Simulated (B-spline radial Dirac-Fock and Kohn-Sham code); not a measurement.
**Atomic SCF run for Pa**

ΔSCF core binding energies without Breit or QED terms, calculated with a radial finite-basis atomic code. Keys: rel is the Hamiltonian (dirac, or spin-free x2c and nr, where L3 and M5 stand for the whole 2p and 3d shells), method is hf or an exchange,correlation pair (spin-unpolarised, also for the hole states), nuc the nuclear model, radius_factor scales its radius, rmax is the box in bohr, h the logarithmic mesh step, order the B-spline order, points the quadrature points per cell, c_factor scales the speed of light, and damp, ndamp, maxit and tol steer the iteration. The run stops when the commutator error falls below 10·tol·max(1, Z/10), or the numerical noise floor, and the energy has settled to about 1e-8 Ha; the virial ratio is −V/T.

Input (task.json):

```json
{"items": [{"Z": 91, "q": 0, "cfg": [[1, 0, 2], [2, 0, 2], [2, 1, 6], [3, 0, 2], [3, 1, 6], [3, 2, 10], [4, 0, 2], [4, 1, 6], [4, 2, 10], [4, 3, 14], [5, 0, 2], [5, 1, 6], [5, 2, 10], [5, 3, 2], [6, 0, 2], [6, 1, 6], [6, 2, 1], [7, 0, 2]], "A": 231, "rrms": 5.6995, "do": "settings", "holes": ["K", "L3", "M5"],
  "settings": [{"rel": "dirac", "method": "hf", "nuc": "fermi", "radius_factor": 1.0, "rmax": 45.0, "h": 2.0, "order": 8, "points": 10, "c_factor": 1.0, "maxit": 75, "damp": 0.5, "ndamp": 3, "tol": 1e-08}]}]}
```

Command: `python xray2_run.py task.json out`

Ground-state iterations:

```
iter   energy (Ha)        error
   1   -26364.42126644  1.32e+02
   2   -26460.91450561  7.15e+00
   3   -26461.31536638  3.31e+00
   4   -26461.45856494  1.54e+00
   5   -26461.54134323  1.09e-01
   6   -26461.54649242  5.45e-03
   7   -26461.54727606  2.24e-03
   8   -26461.54749363  3.11e-04
   9   -26461.54750345  7.24e-05
  10   -26461.54750402  8.04e-06
  11   -26461.54750403  1.23e-06
  12   -26461.54750403  1.08e-07
```

The ground state converged in 12 iterations, with total energy -26461.54750 Ha, virial ratio 1.18896 and highest orbital energy -2.67 eV. ΔSCF binding energies: K (1s) 76074.3 eV, L3 (2p3/2) 10978.2 eV, M5 (3d5/2) 4795.4 eV.

Task: One setting is unsound. Which, and why?

Result: h is too large to resolve the orbitals. With the default settings (Dirac Hartree-Fock): The ground state converged in 12 iterations, with total energy -27274.23087 Ha, virial ratio 1.82281 and highest orbital energy -4.96 eV. ΔSCF binding energies: K (1s) 113306.5 eV, L3 (2p3/2) 16791.3 eV, M5 (3d5/2) 3453.2 eV.
